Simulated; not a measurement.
The numbers below are computed, except where a source is named.
All-electron atom: the phosphorus ion P4+ in [Ne] 3s1. Level of theory: non-relativistic Kohn-Sham, LDA (Slater exchange, Perdew-Wang correlation), spin-polarised, spherical densities, point nucleus; open shells are filled with parallel spins first (a radial shooting solver on a logarithmic mesh with Libxc functionals).

Radial electron density D(r) = 4 pi r^2 rho(r):

```
   r/bohr * D(r) (the largest magnitude, 17, reaches the edge; | marks zero)
 0.007543 |   *
 0.008505 |    *
 0.009513 |     *
  0.01073 |      *
  0.01209 |        *
  0.01353 |          *
  0.01525 |            *
  0.01706 |              *
  0.01923 |                 *
  0.02169 |                     *
  0.02426 |                        *
  0.02735 |                            *
  0.03059 |                                *
  0.03449 |                                     *
  0.03889 |                                         *
  0.04349 |                                             *
  0.04904 |                                                *
  0.05485 |                                                   *
  0.06185 |                                                     *
  0.06973 |                                                      *
  0.07799 |                                                      *
  0.08794 |                                                    *
  0.09836 |                                                 *
   0.1109 |                                             *
    0.125 |                                         *
   0.1399 |                                      *
   0.1577 |                                   *
   0.1778 |                                  *
   0.1989 |                                   *
   0.2242 |                                     *
   0.2508 |                                        *
   0.2828 |                                             *
   0.3188 |                                                *
   0.3566 |                                                  *
   0.4021 |                                                 *
   0.4497 |                                               *
   0.5071 |                                         *
   0.5717 |                                  *
   0.6395 |                           *
    0.721 |                   *
   0.8064 |             *
   0.9093 |        *
    1.025 |     *
    1.147 |   *
    1.293 |  *
    1.446 |  *
     1.63 |  *
    1.838 | *
    2.056 |*
    2.318 |*
    2.593 *
    2.924 *
    3.297 *
    3.687 *
    4.157 *
     4.65 *
```

D(r) has 2 maxima, at r = 0.0703, 0.371 bohr, and minima at 0.179 bohr, inside which lie 2.19 electrons.

The run behind this took 0.18 s of wall time on one thread (processor not recorded).
